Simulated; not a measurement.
The gradient vanishes at this geometry of disilylmethane (point group Cs).

```xyz
11

Si     1.1519     0.9913    -0.4924
C     -0.0614    -0.4544    -0.6500
Si    -1.1180    -0.7189     0.8874
H      2.5639     0.5207    -0.6461
H      0.8809     2.0297    -1.5351
H      1.0328     1.6486     0.8487
H      0.4994    -1.3783    -0.8598
H     -0.7240    -0.2803    -1.5118
H     -0.2441    -0.9986     2.0696
H     -2.0602    -1.8700     0.7124
H     -1.9213     0.5101     1.1769
```
Charge 0, spin multiplicity 1.

**Question.** Is this stationary point a minimum or a saddle point for PBE/def2-TZVP, restricted? Give the evidence from the Hessian.

**Answer.** First-order saddle, 110i cm⁻¹. Modes (cm⁻¹): 110i, 149, 157, 452, 539, 565, 572, 738, 752, 774, 884, 910, 917, 919, 923, 926, 995, 1025, 1355, 2150, 2153, 2161, 2164, 2164, 2167, 2990, 3042. The lowest imaginary mode moves mainly H5, H4, H6. Stepping along it and relaxing lowers the energy by 1.02 kcal/mol: the bonds are kept (that point against this one: another conformation, H–Si–C–Si torsions 60/180° against 0/60/120/180°), and the point group is then C2v (minimum).
